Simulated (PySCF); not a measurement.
A side-by-side comparison of computed properties.

First species: C₈H₇NO.
Cartesian coordinates in Å at the GFN2-xTB level; atoms count from 1:
```xyz
17
C8H7NO angstrom
C      2.914   -0.476    0.129
C      2.733    0.670   -0.577
O      1.419    0.960   -0.682
C      0.750   -0.013   -0.034
N     -0.626    0.059    0.001
C     -1.386    1.041   -0.577
C     -2.699    0.769   -0.331
C     -2.747   -0.423    0.427
C     -1.461   -0.835    0.614
C      1.621   -0.930    0.489
H      3.845   -0.946    0.369
H      3.418    1.349   -1.042
H     -0.925    1.845   -1.115
H     -3.539    1.352   -0.652
H     -3.630   -0.913    0.787
H     -1.075   -1.689    1.133
H      1.382   -1.807    1.052
```

Second species: C7H9PS.
Geometry (GFN2-xTB, Å), atoms numbered from 1 in this order:
```xyz
18
C7H9PS angstrom
C     -1.126    1.005    0.430
C     -1.446   -0.249   -0.317
C     -2.900   -0.450   -0.614
P     -0.370   -1.438   -0.834
C      1.248   -0.752   -0.333
C      1.845    0.408   -0.902
C      3.086    0.647   -0.416
S      3.572   -0.533    0.739
C      2.079   -1.365    0.554
H     -0.101    1.021    0.790
H     -1.799    1.108    1.283
H     -1.281    1.874   -0.211
H     -3.478   -0.485    0.311
H     -3.283    0.381   -1.208
H     -3.065   -1.375   -1.163
H      1.356    1.021   -1.639
H      3.756    1.446   -0.662
H      1.897   -2.256    1.122
```

Levels: PBE0/pcSseg-1 for dipole moment, HOMO energy, LUMO energy and HOMO–LUMO gap; GFN2-xTB for rotational constant A and rotational constant C. Geometries: GFN2-xTB. All species are isolated and taken at one optimised geometry, non-relativistic unless stated. Electronic properties by PySCF.

Dipoles, sizes and rotational constants follow the conformer. The torsions of the flexible species, by atom-mapped SMILES:
- `[cH:1]1[cH:2][o:3][c:4](-[n:5]2[cH:6][cH:7][cH:8][cH:9]2)[cH:10]1`: O3–C4–N5–C6 0°
- `[CH3:1][C:2]([CH3:3])=[P:4][c:5]1[cH:6][cH:7][s:8][cH:9]1`: C2–P4–C5–C6 -68°

Values for the first species:

| Item | Value |
| --- | --- |
| Dipole moment | 1.38 D |
| HOMO energy | -6.03 eV |
| LUMO energy | -0.37 eV |
| HOMO–LUMO gap | 5.66 eV |
| Rotational constant A | 4.673 GHz |
| Rotational constant C | 0.766 GHz |

Problem. Estimate the same properties for the second species, and the change in each.

Solution. 
```csv
property,first,second,second less first
dipole moment,1.38 D,1.98 D,+0.60 D
HOMO energy,-6.03 eV,-6.56 eV,-0.53 eV
LUMO energy,-0.37 eV,-1.37 eV,-1.00 eV
HOMO–LUMO gap,5.66 eV,5.19 eV,-0.47 eV
rotational constant A,4.673 GHz,3.086 GHz,-1.587 GHz
rotational constant C,0.766 GHz,0.589 GHz,-0.177 GHz
```

On the first: The dipole matches unit charges of opposite sign 0.29 Å apart (1 e·Å = 4.8032 D).

On the second: In atomic units the dipole is 0.78 e·bohr (1 au = 2.5417 D).

Of two timed runs behind this (PBE0/pcSseg-1 NMR shielding; inputs of 17 to 18 atoms), the shorter needed 70 s of wall time and the longer 2.4 min, on one thread of AMD EPYC 7R43 (where recorded). Some hosts were shared, so the times are rough.
